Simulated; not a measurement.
C₆H₅O, SMILES Oc1c[c]ccc1, multiplicity 2.

Coordinates come from a PBE-D3(BJ)/def2-SVP optimisation. The isomer is the one that the SMILES or the coordinates give; other isomers of the formula were not compared. One conformer was computed; it need not be the lowest.

Two levels are set side by side: PBE/def2-SVPD and CAM-B3LYP/def2-SVPD. Energy differences of separate SCF runs at the same geometry; the states with an electron removed or added have multiplicity 3 and 1. Differences are taken from unrounded values.

| quantity | CAM-B3LYP |
|---|---|
| vertical ionisation energy (eV) | 8.76 |
| vertical electron affinity (eV) | 0.61 |

Task: What does PBE give, and how far is it from CAM-B3LYP? (The exact figures need the calculation; the answer reports its results.)

Result: 
```csv
quantity,PBE,PBE minus CAM-B3LYP
vertical ionisation energy (eV),8.60,-0.16
vertical electron affinity (eV),0.59,-0.02
```
